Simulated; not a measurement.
All-electron atom: the fluorine ion F3.25+ in [He] 2s2 2p(up 1, down 0.75) (fractional occupations, a model configuration). All-electron calculation, scalar-relativistic Kohn-Sham, r2SCAN, spin-polarised, spherical densities, finite nucleus; meta-GGA in the generalised Kohn-Sham scheme; Fermi nuclear charge, rms radius 2.8976 fm. Program: a radial shooting solver on a logarithmic mesh with Libxc functionals.

Normalised radial functions P(r) = r R(r), r in bohr:

r        1s down
0.00914   0.4385
0.01116   0.5257
0.01363   0.6277
0.01665   0.7459
0.02034   0.8810
0.02484   1.0331
0.03035   1.2007
0.03706   1.3805
0.04527   1.5666
0.05529   1.7495
0.06753   1.9163
0.08183   2.0459
0.09995   2.1302
0.1221    2.1436
0.1491    2.0697
0.1821    1.9010
0.2224    1.6436
0.2717    1.3208
0.3318    0.9712
0.4053    0.6418
0.495     0.3743
0.6046    0.1894
0.7385    0.0799
0.8948    0.0283
1.093     0.0074
1.335     0.0014
1.63      0.0002
1.991     0.0000
2.432     0.0000
2.971     0.0000

1s down: eigenvalue -756.31 eV, 0 radial nodes, <r> = 0.176 bohr, 90 % of the charge inside 0.314 bohr.

Timing: the run behind this needed 0.07 s (wall time) on one thread of Arm Neoverse V2. The host was shared with other jobs.
